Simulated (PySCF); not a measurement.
Compound: 2,3,3,3-tetrafluoropropene, C₃H₂F₄.
Atom-mapped SMILES: `[CH2:1]=[C:2]([F:3])[C:4]([F:5])([F:6])[F:7]` (hydrogens: H8, H9 on C1)

Structure used (PBE0-D3(BJ)/def2-SVP), in Å, numbered top down from 1:
```
atom  x, y, z in Å
C1     1.1651    0.0561   -0.8394
C2     0.2780    0.4736    0.0512
F3     0.3445    1.6557    0.6487
C4    -0.9239   -0.3059    0.5182
F5    -2.0480    0.3563    0.2473
F6    -0.8786   -0.4990    1.8351
F7    -0.9853   -1.4935   -0.0780
H8     2.0055    0.6928   -1.1193
H9     1.0549   -0.9267   -1.2953
```

Computed with PySCF at PBE0/pcSseg-1 and wB97X-D/def2-SVPD, non-relativistic, on one gas-phase PBE0-D3(BJ)/def2-SVP geometry that isn't relaxed in the solvent. The solvent is an IEF-PCM continuum (van der Waals radii × 1.2). Only the electrostatic response of the medium enters.

Gas phase at PBE0/pcSseg-1: HOMO -8.52 eV, LUMO -0.69 eV, dipole 2.04 D.

Problem. What does the continuum do to the energy, the frontier levels and the dipole at PBE0/pcSseg-1 in benzene and dichloromethane?

Solution. 
| solvent | ε | E(solvent) − E(gas) (kcal/mol) | polarisation term (kcal/mol) | distortion of the solute (kcal/mol) | HOMO (eV) | LUMO (eV) | dipole (D) |
| --- | --- | --- | --- | --- | --- | --- | --- |
| benzene | 2.271 | -1.01 | -1.08 | 0.07 | -8.40 | -0.57 | 2.28 |
| dichloromethane | 8.93 | -1.90 | -2.14 | 0.24 | -8.31 | -0.48 | 2.48 |

The polarisation term is half the interaction of the solute with the surface charges that it induces; the rest is the cost of distorting the solute's density. The sum is the electrostatic part of solvation alone. From benzene to dichloromethane the lowering changes by a factor 1.88, Onsager's factor (ε − 1)/(2ε + 1) by 1.83 and ε itself by 3.9.

Problem. Which radius a makes the point-dipole formula ΔE = −[(ε − 1)/(2ε + 1)]·μ²/a³ give the value in dichloromethane, with the gas-phase dipole?

Solution. μ = 0.804 au and |ΔE| = 0.00303 Eh give a = 2.37 Å; the farthest nucleus lies 2.40 Å from the centroid of the nuclei. The formula assumes a rigid point dipole at the centre of a sphere.

Problem. Give the dipole vector in the frame of the coordinates (D, pointing from negative to positive charge), gas and dichloromethane.

Solution. Gas (1.52, -0.36, -1.32), solvent (1.82, -0.48, -1.61). Its length changes by +21 % and its direction by 1°.

Problem. Which Hirshfeld charges (PBE0/pcSseg-1) respond most in benzene (means over atoms taken as equivalent)?

Solution. 
```tsv
atoms	environment	gas (e)	solvent (e)	change
C1	terminal =CH2 carbon	-0.108	-0.103	+0.005
F3	vinyl fluorine	-0.067	-0.072	-0.005
H8	vinylic hydrogen	+0.067	+0.072	+0.005
H9	vinylic hydrogen	+0.059	+0.064	+0.005
C2	vinylic C–F carbon	+0.055	+0.052	-0.003
F5/F6/F7	fluorine of a CF3 group	-0.085	-0.087	-0.002
C4	CF3 carbon	+0.250	+0.249	-0.001
```

Gas phase at wB97X-D/def2-SVPD: HOMO -10.51 eV, LUMO 0.99 eV, dipole 2.22 D.

Problem. What does the continuum do to the energy, the frontier levels and the dipole at wB97X-D/def2-SVPD in benzene and dichloromethane?

Solution. 
| solvent | ε | E(solvent) − E(gas) (kcal/mol) | polarisation term (kcal/mol) | distortion of the solute (kcal/mol) | HOMO (eV) | LUMO (eV) | dipole (D) |
| --- | --- | --- | --- | --- | --- | --- | --- |
| benzene | 2.271 | -1.07 | -1.15 | 0.08 | -10.38 | 1.13 | 2.50 |
| dichloromethane | 8.93 | -2.01 | -2.31 | 0.30 | -10.29 | 1.24 | 2.74 |

Problem. How does the static polarisability (wB97X-D/def2-SVPD, frozen core, with the continuum's full static response) change?

Solution. 
```csv
medium,isotropic (au),principal values (au),⟨r²⟩ of the electrons (bohr²)
gas,40.7,"33.1, 38.4, 50.6",616.1
benzene,45.0,"36.4, 42.1, 56.4",615.8
dichloromethane,49.3,"40.3, 45.8, 62.0",615.6
```

The isotropic value in dichloromethane is 1.21 times the gas-phase one; no cavity-field correction is applied. ⟨r²⟩ is taken about the centre of nuclear charge.

wB97X-D is run here without its empirical dispersion term; that term would change no orbital, density or response property at a fixed geometry.

Wall-clock times with 9 atoms in the input: PBE0/pcSseg-1 NMR shielding (3 runs), 10 to 24 s each; TDDFT wB97X-D/def2-SVPD (3 runs), 31 to 43 s each. They ran on one thread (processor not recorded). Each time covers all that its run computed.
